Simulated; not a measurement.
Isoelectronic series with 59 electrons, all held in the configuration [Xe] 4f3 6s2, which need not be the ground one along the series. Method: scalar-relativistic Kohn-Sham, LDA (Slater exchange, Perdew-Wang correlation), spin-polarised, spherical densities, finite nucleus; open shells are filled with parallel spins first (spin-orbit coupling, left out, can overturn this in heavy ions); Fermi nuclear charge, rms radius of each element as measured or else 0.836 A^(1/3) + 0.57 fm; computed with a radial shooting solver on a logarithmic mesh with Libxc functionals. Total energies (hartree) and orbital eigenvalues (eV) (* marks an orbital that is empty in some or all of the ions):

ion,E (hartree),4f down*,4f up,6s down,6s up
Pr,-9230.1858,-0.3177,-2.0001,-3.4917,-3.6497
Tm10+,-13515.1302,-258.6716,-262.4349,-119.4635,-119.8082
W15+,-16021.6100,-463.9495,-468.4798,-214.3724,-214.8136
Au20+,-18784.5989,-714.3019,-719.5606,-332.3166,-332.8525
Po25+,-21817.2764,-1008.541,-1014.505,-473.4744,-474.1057
Ac30+,-25135.8314,-1346.003,-1352.658,-638.4287,-639.1574
Pu35+,-28759.2027,-1726.280,-1733.616,-828.0667,-828.8962
Es40+,-32713.5777,-2149.083,-2157.092,-1043.652,-1044.587
Rf45+,-37026.5432,-2614.224,-2622.901,-1286.719,-1287.764
Mt50+,-41737.1345,-3121.535,-3130.875,-1559.325,-1560.487

Estimate the row of Gd5+.

Answer. E (hartree) -11254.1429; 4f down* -101.0229; 4f up -103.9386; 6s down -48.1348; 6s up -48.3761.

Time and hardware: 11 timed runs behind this needed 0.24 to 0.27 s of wall time each (median 0.26 s), on one thread (processor not recorded).
